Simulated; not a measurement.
The cluster BC₅, 6 atoms. Hardware: 4 threads of Intel Xeon Platinum 8488C on a shared host.

Problem. How many basis functions does each of these runs have, and roughly what does it cost? LDA (SPW92)/def2-TZVPD, charge -1 triplet at the geometry of the charge 0 doublet, energy, from earlier orbitals; PBE-D4/def2-SVP, charge 0 doublet, relaxation, 12 steps; PBE0-D4/def2-TZVPD, charge -1 singlet at the geometry of the charge 0 doublet, energy; PBE0-D4/def2-SVP, charge 0 doublet, energy, from earlier orbitals; PBE0-D4/def2-TZVPD, charge 0 doublet, energy, from earlier orbitals; PBE0-D4/def2-TZVP, charge 1 triplet at the geometry of the charge 0 doublet, energy; PBE-D4/def2-TZVPD, charge -1 singlet at the geometry of the charge 0 doublet, energy, from earlier orbitals; LDA (SPW92)/def2-TZVP, charge 1 triplet at the geometry of the charge 0 doublet, energy, from earlier orbitals; LDA (SPW92)/def2-TZVPD, charge -1 singlet at the geometry of the charge 0 doublet, energy, from earlier orbitals; HF/6-31G, charge 0 doublet, energy; PBE-D4/def2-TZVPD, charge -1 singlet, energy, from earlier orbitals; PBE-D4/def2-TZVPD, charge 0 doublet, energy, from earlier orbitals.

Solution. Other jobs shared the machine, so times can vary by a factor of up to 3. A dash marks memory too small to be measured apart from the calling script's.

```
                                                                                                             run  functions  fitting or Cholesky vectors  wall time  peak host memory (GiB)
                                                                              HF/6-31G, charge 0 doublet, energy         54                          761      0.3 s                       –
LDA (SPW92)/def2-TZVPD, charge -1 singlet at the geometry of the charge 0 doublet, energy, from earlier orbitals        222                         1035      0.7 s                       –
  LDA (SPW92)/def2-TZVP, charge 1 triplet at the geometry of the charge 0 doublet, energy, from earlier orbitals        186                         1069     0.85 s                       –
                                               PBE0-D4/def2-SVP, charge 0 doublet, energy, from earlier orbitals         84                          872     0.85 s                       –
                                             PBE-D4/def2-TZVPD, charge -1 singlet, energy, from earlier orbitals        222                         1035      1.1 s                       –
     PBE-D4/def2-TZVPD, charge -1 singlet at the geometry of the charge 0 doublet, energy, from earlier orbitals        222                         1035      1.1 s                       –
LDA (SPW92)/def2-TZVPD, charge -1 triplet at the geometry of the charge 0 doublet, energy, from earlier orbitals        222                         1035      1.1 s                       –
                           PBE0-D4/def2-TZVPD, charge -1 singlet at the geometry of the charge 0 doublet, energy        222                         1035      1.5 s                       –
                                              PBE-D4/def2-TZVPD, charge 0 doublet, energy, from earlier orbitals        222                         1035      2.1 s                       –
                                             PBE0-D4/def2-TZVPD, charge 0 doublet, energy, from earlier orbitals        222                         1035      3.2 s                    0.58
                                                         PBE-D4/def2-SVP, charge 0 doublet, relaxation, 12 steps         84                          944      6.5 s                       –
                             PBE0-D4/def2-TZVP, charge 1 triplet at the geometry of the charge 0 doublet, energy        186                         1069      7.5 s                    0.64
```
